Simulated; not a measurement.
The gradient vanishes at this geometry of LaH3.

```xyz
4

La     0.0001     0.0000     0.0000
H      2.1426     0.0000     0.0000
H     -1.0713     1.8554     0.0000
H     -1.0713    -1.8554     0.0000
```
Charge 0, spin multiplicity 1.

Task: A frequency calculation with CCSD(T)/def2-TZVP with def2 ECPs, restricted, no frozen orbitals follows. What does it show?

Result: First-order saddle, 266i cm⁻¹. Harmonic wavenumbers (cm⁻¹): 266i, 566, 566, 1348, 1348, 1409. The lowest imaginary mode moves mainly H2, H3, H4. Stepping along it and relaxing lowers the energy by 0.079 eV: the bonds are kept, in a shape that is pyramidal, angles summing to 332° (that point against this one: sorted bond angles differing by up to 9°), and the point group is then C3v (minimum). Frozen orbitals beyond the core potentials: 0. Spin–orbit coupling is left out, which matters for heavy atoms.
